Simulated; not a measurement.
Spin states of [CoO]+, started linear. Each multiplicity (1, 3, 5, 7) was relaxed separately from this start (or a copy with other small noise):

```xyz
2

Co     0.0195    -0.0132    -0.8555
O     -0.0195     0.0132     0.8555
```

Charge 1. Energies are electronic, without zero-point terms. Only these multiplicities were tried. The multiplicity alone is fixed; the spatial state is the one that the search reached.

Results with r2SCAN/def2-TZVP (unrestricted):

| state | ΔE (kcal/mol) | <S²> | point group | bonding | Hessian |
|---|---|---|---|---|---|
| broken-symmetry M_S = 0 state | 21.4 | 2.02 | C∞v | same bonds | minimum |
| triplet | 18.6 | 3.01 | C∞v | same bonds | minimum |
| quintet | 0.0 | 6.01 | C∞v | same bonds | minimum |
| septet | 78.7 | 12.01 | C∞v | same bonds | minimum |

- broken-symmetry M_S = 0 state: Distances (Å): Co1–O2 1.671.
- triplet: Bonds (Å): Co1–O2 1.658.
- quintet: Bond lengths (Å): Co1–O2 1.617.
- septet: Bond lengths (Å): Co1–O2 1.990.

broken-symmetry M_S = 0 state: With <S²> = 2.02, this M_S = 0 solution mixes singlet and higher spin states and is not a pure singlet.
triplet: <S²> is 3.01 against 2.00 for a pure state, so the energy is that of a mixture of spin states.
